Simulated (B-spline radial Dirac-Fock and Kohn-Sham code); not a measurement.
## Db¹²⁺: K-LL lines in intermediate coupling

System: the Db¹²⁺ ion in the configuration [Rn] 5f7 (tabulated as the ground configuration, which this calculation does not bear out).

Input of the calculation (task.json; shells as n, l, electrons):

```json
{"items": [{
  "Z": 105,
  "q": 12,
  "cfg": [[1, 0, 2], [2, 0, 2], [2, 1, 6], [3, 0, 2], [3, 1, 6], [3, 2, 10], [4, 0, 2], [4, 1, 6], [4, 2, 10], [4, 3, 14], [5, 0, 2], [5, 1, 6], [5, 2, 10], [5, 3, 7], [6, 0, 2], [6, 1, 6]],
  "A": 268,
  "rrms": 5.9599,
  "do": ["binding", "quiet", "double"]
}]}
```

Launch: `python xray_run.py task.json out`

The computed values come from a radial finite-basis atomic code: multi-electron Dirac-Fock with separately optimised hole states, Breit and Lamb-shift corrections added in first order. The two-hole levels come from diagonalising the Coulomb interaction among the jj configurations; intensities are independent-particle Coulomb rates. Kinetic energies are from the vacuum level. No correlation. Open outer shells are spectators and are not coupled to the holes. The rates lack the Breit term, which in heavy atoms raises K-L1L1 and K-L1L2. Labels follow the leading weight; the literature often keeps the label of the LS limit.

```csv
kinetic energy (eV),J,leading jj holes (weight),leading LS term (weight)
96262.3,0,L1L1 (1.00),¹S0 (1.00)
97278.3,1,L1L2 (1.00),³P1 (0.66)
97342.3,0,L1L2 (1.00),³P0 (1.00)
98155.9,0,L2L2 (1.00),³P0 (0.66)
104758.0,1,L1L3 (1.00),¹P1 (0.66)
104890.3,2,L1L3 (1.00),³P2 (1.00)
105769.0,2,L2L3 (1.00),¹D2 (0.67)
105804.9,1,L2L3 (1.00),³P1 (1.00)
113238.1,0,L3L3 (1.00),¹S0 (0.66)
113315.1,2,L3L3 (1.00),³P2 (0.67)
```

The intensity is shared as follows: 97278.3 eV 29.7 %, 105769.0 eV 24.3 %, 96262.3 eV 19.4 %, 104758.0 eV 8.6 %, 97342.3 eV 6.3 %, 113315.1 eV 5.7 %, 104890.3 eV 3.1 %, 98155.9 eV 2.1 %, 113238.1 eV 0.4 %, 105804.9 eV 0.3 %.

The strongest line, by its leading LS label ³P1, lies at 97278.3 eV. The mean weight of the leading component is 1.00 in jj and 0.80 in LS coupling, so jj labels describe these levels better.
